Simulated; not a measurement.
The numbers below are computed, except where a source is named.
All-electron atom: the radium ion Ra3+ in [Hg] 6p5 (the NIST ground configuration). Level of theory: scalar-relativistic Kohn-Sham, Slater X-alpha with alpha = 0.704, spin-unpolarised, spherical densities, finite nucleus; Fermi nuclear charge, rms radius 5.7211 fm (a radial shooting solver on a logarithmic mesh with Libxc functionals).

X-ray form factor f0, the Fourier transform of the density (f0(0) = 85):

| sin(theta)/lambda (1/angstrom) | f0 (electrons) |
|---|---|
| 0.05 | 84.079 |
| 0.1 | 81.532 |
| 0.15 | 77.899 |
| 0.2 | 73.786 |
| 0.25 | 69.661 |
| 0.3 | 65.774 |
| 0.4 | 58.915 |
| 0.5 | 53.049 |
| 0.6 | 47.931 |
| 0.8 | 39.632 |
| 1 | 33.372 |
| 1.25 | 27.276 |
| 1.5 | 22.518 |
| 2 | 16.541 |

Timing: the calculation behind this took 0.21 s (wall time) on one thread (processor not recorded).
